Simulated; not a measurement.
A set of 12 reactions (ligand exchange), with CCSD(T)/CBS values in kJ/mol:

| reaction | ΔE |
| --- | --- |
| `C[O][GeH2][CH2][Si](C)(C)C` + HCl → `C[Si](C)(C)Cl` + `C[O][GeH2][CH3]` | -104.8 |
| `[CH3][GeH]([F])[N]=C=O` + NH₃ → `[CH3][GeH]([NH2])[F]` + `N=C=O` | 35.7 |
| `[OH][Ti]([F])([F])[SeH]` + H₂S → `[OH][Ti]([F])([F])[SH]` + H₂Se | 9.4 |
| `C[SiH](N)CS` + `N#CN` → `C[SiH](N)NC#N` + CH₃SH | -75.3 |
| `O[SiH](F)CCl` + H₂Se → `O[SiH](F)[SeH]` + `CCl` | -67.6 |
| `B[Se]C` + PH₃ → `C[Se]P` + BH₃ | 86.9 |
| `C=[N][AlH2]` + `O[SiH](O)O` → `O[SiH](O)[O][AlH2]` + `C=N` | -84.0 |
| `CB(C)O[SiH3]` + `CC[Si]O` → `CC[Si]O[SiH3]` + `CB(C)O` | -11.9 |
| `BC([SiH3])[SiH2]F` + `[OH][Ga]([Cl])[Cl]` → `[SiH3][O][Ga]([Cl])[Cl]` + `BC[SiH2]F` | -79.3 |
| `CB(C)C=S` + NH₃ → `CB(C)N` + `C=S` | -107.6 |
| `[CH3][In]([NH2])[SiH2][TeH]` + CH₃OH → `C[O][In]([CH3])[NH2]` + `[SiH3][TeH]` | 11.9 |
| `CBCC` + `CNC` → `CBN(C)C` + `CC` | -152.8 |

Program: an electronic-structure code. Geometries: PBE0-D4/def2-TZVP. ΔE: electronic, gas phase. CBS: MP2 limit from def2 TZ/QZ plus the TZ coupled-cluster correction, frozen cores. This one scheme is used for every species. DFT in def2-TZVPP. B3LYP here is the variant with VWN-RPA as its local correlation; programs differ in this. Elements past krypton have def2 core potentials. For Ga, Ge, In, Se, Te, Ti outer-core shells are correlated without core-valence functions, which leaves a few kJ/mol of doubt a bond. Scalar relativity is left out up to krypton. Each species was taken in one conformer, which may not be the lowest.

(1) Give the mean, mean absolute and largest difference (level minus CCSD(T)/CBS, kJ/mol) for: PBE-D4, r2SCAN-D4, PBE0-D4, ωB97X-V, PBE, r2SCAN, PBE0, B3LYP, MP2/def2-TZVPP, SCS-MP2/def2-TZVPP, CCSD/def2-TZVPP, HF/def2-QZVPP, MP2/CBS(def2), CCSD/CBS(def2). (An estimate is asked.)

The largest T1 diagnostic in the set is 0.024, for `[OH][Ti]([F])([F])[SH]` (customary mark 0.02).

CCSD(T)/CBS is a level of theory with its own doubt, and the functionals carry their triple-zeta basis error, so these figures describe this set and don't rank the functionals.

Results:

(1) The calculation gave: 
| level | mean | mean absolute | largest |
| --- | --- | --- | --- |
| PBE-D4 | 4.9 | 6.6 | 15.8 |
| r2SCAN-D4 | 1.3 | 3.5 | 9.2 |
| PBE0-D4 | 3.3 | 4.5 | 14.3 |
| ωB97X-V | -0.5 | 2.5 | 5.2 |
| PBE | 3.1 | 7.2 | 17.0 |
| r2SCAN | 0.7 | 3.8 | -11.6 |
| PBE0 | 1.6 | 5.2 | -12.9 |
| B3LYP | -3.6 | 5.3 | -20.4 |
| MP2/def2-TZVPP | 0.1 | 1.5 | -4.8 |
| SCS-MP2/def2-TZVPP | -2.3 | 3.2 | -8.1 |
| CCSD/def2-TZVPP | -0.7 | 2.5 | -6.5 |
| HF/def2-QZVPP | -10.1 | 13.9 | -36.6 |
| MP2/CBS(def2) | -0.5 | 2.1 | -5.2 |
| CCSD/CBS(def2) | -1.4 | 2.0 | -5.0 |

Wall times of runs on species here (2 to 24 atoms): PBE-D4/def2-TZVPP single point (46 runs), 0.2 to 6.5 s each on 2 to 6 threads, plus one NVIDIA H100 GPU for 3 of the runs; wB97X-V/def2-TZVPP single point (46 runs), 0.45 to 16 s each on 2 to 6 threads, plus one NVIDIA H100 GPU for 3 of the runs; MP2/def2-QZVPP single point (30 runs), 3.7 to 50 s each on 2 to 6 threads, plus one NVIDIA H100 GPU for 5 of the runs; PBE0-D4/def2-TZVP vibrational analysis (39 runs), 1.5 s to 5.7 min each on 2 to 4 threads, plus one NVIDIA H100 GPU for 3 of the runs. They ran on various AMD EPYC, Arm Neoverse and Intel Xeon processors (where recorded). Some hosts and some GPUs were shared with other jobs. The program was a development build.
